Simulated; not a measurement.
`[OH][Ge]1([F])[CH2][O]1`, relaxed with RKS PBE0-D4/def2-TZVP from a PBE-D4/def2-SVP geometry. The force threshold is 0.005 eV/Å; the program also tests the step.

Charge 0, multiplicity 1.

Start:

```xyz
8

O     1.295   -0.617   -1.562
Ge   -0.152   -0.093   -0.679
F    -1.271    0.485   -1.885
C    -0.550   -0.061    1.182
O     0.198    1.092    0.677
H     2.077   -0.229   -1.120
H    -1.594    0.144    1.500
H    -0.004   -0.722    1.887
```

```
step  energy (eV)  largest force (eV/Å)  largest move (Å)
   1  -64403.5447                 0.830             0.000
   2  -64403.5960                 0.351             0.025
   3  -64403.6100                 0.122             0.025
   4  -64403.6101                 0.332             0.049
   5  -64403.6116                 0.292             0.062
   6  -64403.6143                 0.267             0.035
   7  -64403.6152                 0.097             0.050
   8  -64403.6161                 0.026             0.027
   9  -64403.6164                 0.043             0.023
  10  -64403.6166                 0.021             0.019
  11  -64403.6167                 0.007             0.009
  12  -64403.6167                 0.002             0.001
```

End:

```xyz
8

O     1.270   -0.506   -1.579
Ge   -0.136   -0.013   -0.670
F    -1.267    0.462   -1.865
C    -0.544   -0.076    1.158
O     0.125    1.143    0.675
H     2.074   -0.413   -1.057
H    -1.571    0.077    1.488
H     0.048   -0.673    1.850
```

Hardware: 4 threads of a server CPU on a shared host. Wall time 75 s, peak host memory 0.51 GiB.
